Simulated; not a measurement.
Species: the strontium ion Sr25+. Configuration: [Ne] 3s2 3p1.

Calculated with a radial shooting solver on a logarithmic mesh with Libxc functionals: Dirac Kohn-Sham, RPBE, spin-unpolarised, spherical densities, finite nucleus; open shells fill j = l - 1/2 first; Fermi nuclear charge, rms radius 4.224 fm.

Energy parts (eV):
part                       energy
total                  -75081.118
kinetic                 77679.050
electron-nucleus      -163571.848
Hartree                 12680.579
exchange-correlation    -1868.898

Orbitals (lengths in bohr, moments of r in powers of bohr; r(max) is where P^2 peaks; r(90%) holds 90 % of the orbital's charge):
orbital  occ.  eigenvalue (eV)  r(90%)   r(max)  small-component weight
1s1/2       2        -17123.46  0.0700  0.02553                1.91e-02
2s1/2       2        -3295.224   0.261   0.1442                3.95e-03
2p1/2       2        -3113.625   0.236   0.1128                3.93e-03
2p3/2       4        -3043.130   0.241   0.1162                3.83e-03
3s1/2       2        -1254.776   0.610   0.3966                1.41e-03
3p1/2       1        -1192.840   0.599   0.3784                1.37e-03
3p3/2       0        -1176.354   0.607   0.3846                1.35e-03
3d3/2       0        -1086.747   0.555   0.3078                1.25e-03
3d5/2       0        -1083.088   0.557   0.3095                1.25e-03
4s1/2       0        -653.8292    1.11   0.7970                7.10e-04
4p1/2       0        -628.3610    1.11   0.7913                6.94e-04
4p3/2       0        -622.0632    1.13   0.8001                6.86e-04
4f5/2       0        -564.0507   0.979   0.5975                5.96e-04
4f7/2       0        -563.5388   0.980   0.5985                5.96e-04

The highest occupied level is 3p1/2 at -1192.8 eV. The electron density at the nucleus is 6.151e+04 e/bohr^3. Summed over all electrons, <r^2> = 0.8217 bohr^2, which gives a Langevin (diamagnetic) susceptibility term of -0.651 x 10^-6 cm^3/mol.

Run time: the calculation behind this needed 0.06 s of wall time on one thread (processor not recorded).
